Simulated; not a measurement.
Values are calculated unless marked as measured or tabulated.
All-electron atom: the nobelium ion No6+ in [Rn] 5f10 (the NIST ground configuration). Code: a radial shooting solver on a logarithmic mesh with Libxc functionals. Model: Dirac Kohn-Sham, PBE, spin-unpolarised, spherical densities, point nucleus; open shells are shared between the two j in proportion to 2j + 1.

Unscreened Slater integrals over Kohn-Sham orbitals (eV). Large and small components are both included. Empty in this configuration: 6d3/2.

| integral | value |
|---|---|
| F0(5f7/2,5f7/2) | 26.322 |
| F2(5f7/2,5f7/2) | 13.337 |
| F4(5f7/2,5f7/2) | 8.8191 |
| F6(5f7/2,5f7/2) | 6.5190 |
| F0(5f7/2,5f5/2) | 26.605 |
| F2(5f7/2,5f5/2) | 13.475 |
| F4(5f7/2,5f5/2) | 8.9118 |
| G2(5f7/2,5f5/2) | 13.449 |
| G4(5f7/2,5f5/2) | 8.8972 |
| G6(5f7/2,5f5/2) | 6.5782 |
| F0(5f7/2,6p3/2) | 19.589 |
| F2(5f7/2,6p3/2) | 8.2329 |
| G2(5f7/2,6p3/2) | 4.4385 |
| G4(5f7/2,6p3/2) | 3.4620 |
| F0(5f7/2,6p1/2) | 21.868 |
| G4(5f7/2,6p1/2) | 5.0921 |
| F0(5f7/2,6d3/2) | 16.579 |
| F2(5f7/2,6d3/2) | 5.8376 |
| G3(5f7/2,6d3/2) | 2.2605 |
| G5(5f7/2,6d3/2) | 1.7810 |
| F0(5f5/2,5f5/2) | 26.898 |
| F2(5f5/2,5f5/2) | 13.628 |
| F4(5f5/2,5f5/2) | 9.0171 |
| F0(5f5/2,6p3/2) | 19.685 |
| F2(5f5/2,6p3/2) | 8.1322 |
| G2(5f5/2,6p3/2) | 4.2214 |
| G4(5f5/2,6p3/2) | 3.3191 |
| F0(5f5/2,6p1/2) | 22.007 |
| G2(5f5/2,6p1/2) | 6.5869 |
| F0(5f5/2,6d3/2) | 16.637 |
| F2(5f5/2,6d3/2) | 5.7329 |
| G1(5f5/2,6d3/2) | 2.5155 |
| G3(5f5/2,6d3/2) | 2.1429 |
| F0(6p3/2,6p3/2) | 16.956 |
| F2(6p3/2,6p3/2) | 9.3736 |
| F0(6p3/2,6p1/2) | 18.094 |
| G2(6p3/2,6p1/2) | 9.0725 |
| F0(6p3/2,6d3/2) | 15.042 |
| F2(6p3/2,6d3/2) | 7.9310 |
| G1(6p3/2,6d3/2) | 9.5332 |
| G3(6p3/2,6d3/2) | 6.0569 |
| F0(6p1/2,6p1/2) | 19.653 |
| F0(6p1/2,6d3/2) | 15.719 |
| G1(6p1/2,6d3/2) | 7.5022 |
| F0(6d3/2,6d3/2) | 13.760 |
| F2(6d3/2,6d3/2) | 7.5529 |

Run time: the calculation behind this took 0.36 s on one thread (processor not recorded).
